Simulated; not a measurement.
Task: Species: No III. Configuration: [Rn] 5f14 (the NIST ground configuration). Calculated with a radial shooting solver on a logarithmic mesh with Libxc functionals: scalar-relativistic Kohn-Sham, SCAN, spin-unpolarised, spherical densities, finite nucleus; meta-GGA in the generalised Kohn-Sham scheme; Fermi nuclear charge, rms radius 5.9 fm (estimated from 0.836 A^(1/3) + 0.57 fm). Some entries of the table are withheld. Estimate them.

| orbital | occ. | eigenvalue (eV) | <1/r> (bohr^-1) | r(max) (bohr) |
|---|---|---|---|---|
| 1s | 2 | (1) | 149.8 | 0.006631 |
| 2s | 2 | -29297.79 | 35.42 | (2) |
| 2p | 6 | -23319.78 | (3) | 0.03612 |
| 3s | 2 | -7658.231 | 12.90 | 0.1165 |
| 3p | 6 | -6031.965 | 10.76 | 0.1220 |
| 3d | 10 | -4838.206 | 9.829 | 0.1005 |
| 4s | 2 | -2080.469 | 5.647 | 0.2584 |
| 4p | 6 | -1550.478 | 4.820 | 0.2812 |
| 4d | 10 | -1093.310 | 4.339 | 0.2837 |
| 4f | 14 | -638.3125 | 3.995 | 0.2424 |
| 5s | 2 | -492.4211 | 2.616 | 0.5239 |
| 5p | 6 | -322.2172 | 2.215 | 0.5891 |
| 5d | 10 | -163.8856 | 1.868 | 0.6537 |
| 6s | 2 | -78.4268 | 1.093 | 1.102 |
| 6p | 6 | -41.0359 | 0.8222 | 1.355 |
| 5f | 14 | -21.0679 | 1.286 | 0.7847 |

Result: 
(1) 1s eigenvalue (eV): -150104.4
(2) 2s r(max) (bohr): 0.04081
(3) 2p <1/r> (bohr^-1): 27.63

Run time: the calculation behind this took 0.15 s (wall time) on one thread (processor not recorded).
